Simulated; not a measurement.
Computed with an electronic-structure code on PBE0-D4/def2-TZVP structures; ΔE is electronic, products minus reactants. CBS: MP2 limit from def2 TZ/QZ plus the TZ coupled-cluster correction, frozen cores. DFT in def2-TZVPP. B3LYP here is the variant with VWN-RPA as its local correlation; programs differ in this. For Br, Ga outer-core shells are correlated without core-valence functions, which leaves a few kJ/mol of doubt a bond. Scalar relativity is left out up to krypton. One conformer a species, not always the lowest.

`[SiH3][O][Ga]([Br])[Br]` + `B[SiH](C)[SiH3]` → `[CH3][Ga]([Br])[Br]` + `B[SiH]([SiH3])O[SiH3]`  (redistribution)

```
        level  ΔE (kJ/mol)
       r2SCAN        -33.7
         PBE0        -34.8
        B3LYP        -40.8
MP2/CBS(def2)        -38.0
```

(1) What does CCSD(T)/CBS give? (Best estimate.)

Largest T1 diagnostic among the species: 0.013.

Results:

(1) The calculation gave: -37.9 kJ/mol. The listed levels differ from it by 4.2, 3.1, -2.9, -0.1 kJ/mol.

In def2-TZVPP, CCSD(T) changes the Hartree–Fock value by +11.4 kJ/mol (the triples alone add +2.6 kJ/mol) and MP2 changes it by +11.3 kJ/mol.

CCSD(T)/CBS has its own doubt, a few kJ/mol and more with outer-core shells, so smaller differences from it don't rank the levels.

Wall times of runs on species here: PBE0-D4/def2-TZVP vibrational analysis (3 runs), 65 s to 2.6 min each. They ran on 2 to 4 threads of Arm Neoverse V1 (where recorded), plus one NVIDIA H100 GPU for one of the runs. Some shared hosts and GPUs; development build.
